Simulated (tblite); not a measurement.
Compound: C7H3F3.
SMILES with atom numbers: `[CH:1]#[C:2]/[CH:3]=[CH:4]/[C:5]#[C:6][C:7]([F:8])([F:9])[F:10]` (hydrogens: H11 on C1; H12 on C3; H13 on C4)

A start from a force field or distance geometry was refined with GFN2-xTB geometry optimisation, gas phase in tblite 0.8.0. Values at the start:

| coordinate | start |
| --- | --- |
| C1≡C2 | 1.216 Å |
| C1–H11 | 1.054 Å |
| C2–C3 | 1.404 Å |
| C3=C4 | 1.341 Å |
| C3–H12 | 1.091 Å |
| C4–C5 | 1.417 Å |
| C4–H13 | 1.103 Å |
| C5≡C6 | 1.208 Å |
| C6–C7 | 1.449 Å |
| C7–F8 | 1.343 Å |
| C1–C2–C3 | 179.2° |
| C2–C3–C4 | 122.2° |
| C3–C4–C5 | 122.6° |
| C4–C5–C6 | 179.0° |
| C5–C6–C7 | 179.8° |
| C6–C7–F8 | 110.7° |
| F8–C7–F9 | 108.4° |
| F9–C7–F10 | 107.8° |

Problem. How do these coordinates change at the GFN2-xTB level?

Solution. 
```tsv
coordinate	GFN2-xTB (Å or °)	change
C4–H13	1.082	-0.021
C4–C5	1.400	-0.017
C1≡C2	1.202	-0.014
C3–H12	1.083	-0.008
C1–H11	1.049	-0.005
C5≡C6	1.205	-0.003
C3=C4	1.343	+0.002
C7–F8	1.345	+0.002
C6–C7	1.450	+0.001
C2–C3	1.403	-0.001
F8–C7–F9	106.6	-1.8
C6–C7–F8	112.1	+1.4
F9–C7–F10	106.5	-1.3
C4–C5–C6	179.6	+0.6
C2–C3–C4	122.8	+0.6
C1–C2–C3	179.6	+0.4
C5–C6–C7	179.7	-0.1
C3–C4–C5	122.5	-0.1
```

The energy falls by 4.9 kJ/mol over 23 L-BFGS steps, the largest force on an atom goes from 1.34 to 0.008 eV/Å, and the atoms move by 0.022 Å rms after alignment. The bond that changes most is C4–H13 (alkene CH carbon to vinylic hydrogen), which shortens by 0.021 Å. Bonds longer at the end by more than 0.005 Å: 0 of 12; shorter: 5. Rotational constants go from 4851, 408.6, 404.3 to 4977, 407.8, 403.5 MHz.

Its lowest GFN2-xTB frequency is 7 cm⁻¹, too small to tell a flat minimum from a shallow saddle.

The numbers are calculated, not measured.

Wall times with 13 atoms in the input: GFN2-xTB geometry optimisation, 0.09 s; GFN2-xTB harmonic vibrations run, 0.29 s. They ran on one thread of Intel Xeon 6975P-C. Each time covers all that its run computed. The hosts were shared with other jobs, which can slow a run.
